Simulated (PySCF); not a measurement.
A geometry optimisation on Cu(hfac)(CNtBu), `CC(C)(C)[N+]#[C-]->[Cu]1[O]C(=CC(=[O]->1)C(F)(F)F)C(F)(F)F`.

Computed with PBE0-D3(BJ)/def2-SVP geometry optimisation, gas phase (PySCF 2.14.0). Start geometry: GFN2-xTB. A driver script takes a list of jobs; this job's settings line and coordinates (Å) are shown.

Command:
```bash
OMP_NUM_THREADS=2 python probes_run.py task.json out
```

Input:
```
{"job": {"xc": "PBE0", "basis": "def2-SVP", "d3": "d3bj", "grid": 1, "maxiter": 40, "shake": 0.03, "kind": "geom"}, "charge": 0, "multiplicity": 1}
Cu     0.463130     0.606850    -0.033870
O      2.273320     1.056150    -0.275590
C      2.679860     2.228500    -0.332250
C      4.367090     2.376000    -0.484250
F      4.862120     1.173520    -0.669300
F      4.815250     2.972570     0.589570
F      4.612920     3.124560    -1.533440
C      2.100510     3.462230    -0.226140
C      0.663400     3.505220     0.004180
C      0.064090     4.900980     0.057330
F     -1.276920     4.892760     0.206120
F      0.358490     5.621660    -1.060260
F      0.502630     5.631010     1.028000
O     -0.194370     2.551380     0.049350
H      2.593300     4.336970    -0.261560
C     -0.529300    -0.834360     0.082970
N     -1.113880    -1.838240     0.117280
C     -1.864250    -3.062370     0.210120
C     -0.947980    -4.142020     0.880750
C     -3.182770    -2.806850     1.021730
C     -2.223860    -3.497760    -1.269440
H     -0.662130    -3.859430     1.853200
H     -1.442870    -5.034530     0.866870
H     -0.037410    -4.247490     0.291780
H     -3.642550    -3.778410     1.078140
H     -3.745440    -2.014640     0.536750
H     -2.868570    -2.556260     2.064810
H     -1.243220    -3.617020    -1.786270
H     -2.771760    -2.759030    -1.750010
H     -2.752370    -4.393020    -1.269830
```

Output:
```
step   0  E = -2829.29694046  max force = 0.109001
step   1  E = -2829.34487896  max force = 0.021612
step   2  E = -2829.34553529  max force = 0.018183
step   3  E = -2829.34960511  max force = 0.009517
step   4  E = -2829.35042412  max force = 0.004691
step   5  E = -2829.35064614  max force = 0.004694
step   6  E = -2829.35073357  max force = 0.002271
step   7  E = -2829.35078414  max force = 0.001214
step   8  E = -2829.35079125  max force = 0.001155
step   9  E = -2829.35080345  max force = 0.000718
step  10  E = -2829.35081803  max force = 0.000636
step  11  E = -2829.35082864  max force = 0.000595
step  12  E = -2829.35083780  max force = 0.000623
step  13  E = -2829.35084390  max force = 0.000396
optimisation converged
```

Energies in Eh; «max force» is the largest Cartesian gradient component in Eh/bohr.

Question: How much energy does the optimisation release, in eV?

Answer: E(step 0) − E(last step) = 0.053903 Eh, which is 1.467 eV.

Question: Give the first gradient maximum in eV/Å.

Answer: With 1 Eh/bohr = 51.422 eV/Å, 5.605 eV/Å.

In short: final energy -2829.35084 Eh after 13 steps; dipole 9.51 D.

On 2 threads of an Intel Xeon 6975P-C (shared host), this took 11 min wall, 24 min CPU and 4.0 GiB of memory at its peak.
Labels such as C1 count atoms from 1, the log's own numbers from 0.
